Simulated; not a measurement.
Reaction (ligand exchange at the Al–N bond): `C=[N][AlH][SiH3]` + `O[SiH3]` → `[SiH3][O][AlH][SiH3]` + `C=N`

Calculated with an electronic-structure code (gas phase, PBE0-D4/def2-TZVP geometries, no zero-point term in ΔE). CBS: MP2 limit from def2 TZ/QZ plus the TZ coupled-cluster correction, frozen cores. This one scheme is used for every species. Functionals use def2-TZVPP. One conformer a species, not always the lowest.

`C=[N][AlH][SiH3]`:

```xyz
10

C    -1.590   -1.276   -1.495
N    -0.745   -1.083   -0.604
Al    0.438   -0.761    0.642
Si    1.114    1.575    0.906
H    -2.673   -1.242   -1.299
H    -1.310   -1.497   -2.536
H     0.955   -2.006    1.472
H     0.828    2.073    2.283
H     2.579    1.748    0.683
H     0.405    2.470   -0.052
```

`O[SiH3]`:

Z-matrix (Å, degrees):
```
Si
O 1 1.648
H 1 1.489 2 111.7
H 1 1.489 2 111.7 3 120.9
H 1 1.481 2 105.9 3 -119.6
H 2 0.957 1 117.9 3 -60.5
```

`[SiH3][O][AlH][SiH3]`:

```xyz
11

Si   -1.694   -1.691   -0.195
O    -0.527   -0.930    0.643
Al    0.697    0.116    1.141
Si    1.469    1.821   -0.443
H    -1.948   -0.999   -1.489
H    -1.281   -3.091   -0.477
H    -2.954   -1.706    0.593
H     1.271   -0.098    2.602
H     0.486    2.062   -1.535
H     1.731    3.122    0.238
H     2.751    1.395   -1.077
```

`C=N`:

```xyz
5

C     0.174    0.040   -0.347
N     0.151   -0.330    0.858
H    -0.656    0.534   -0.867
H     1.077   -0.136   -0.935
H    -0.746   -0.108    1.291
```

```csv
level,ΔE (kcal/mol)
ωB97X-V,-19.2
SCS-MP2/def2-TZVPP,-20.1
```

(1) What does CCSD(T)/CBS give? (Estimate.)

Largest T1 diagnostic among the species: 0.015.

Results:

(1) The calculation gave: -19.6 kcal/mol. The listed levels differ from it by 0.4, -0.5 kcal/mol.

From PBE to PBE0 (25 % exact exchange), in def2-TZVPP and without D4, ΔE moves by −1.6 kcal/mol. In def2-TZVPP, CCSD(T) changes the Hartree–Fock value by +2.0 kcal/mol (the triples alone add +0.5 kcal/mol) and MP2 changes it by +2.5 kcal/mol.

CCSD(T)/CBS has its own doubt, a few kJ/mol and more with outer-core shells, so smaller differences from it don't rank the levels.

Wall-clock times of runs on species here (5 to 11 atoms): PBE0-D4/def2-TZVPP single point (4 runs), 0.8 to 2.9 s each on 2 to 4 threads; wB97X-V/def2-TZVPP single point (4 runs), 3 to 7.5 s each on 2 to 4 threads; PBE0-D4/def2-TZVP relaxation (4 runs), 6 s to 3.9 min each on 2 to 4 threads; PBE0-D4/def2-TZVP vibrational analysis (3 runs), 11 s to 2.1 min each on 2 threads; CCSD(T)/def2-TZVPP single point (4 runs), 2.5 to 68 s each on 2 to 4 threads. They ran on Arm Neoverse V2 or Intel Xeon 6975P-C (where recorded). Some hosts were shared with other jobs. The program was a development build.
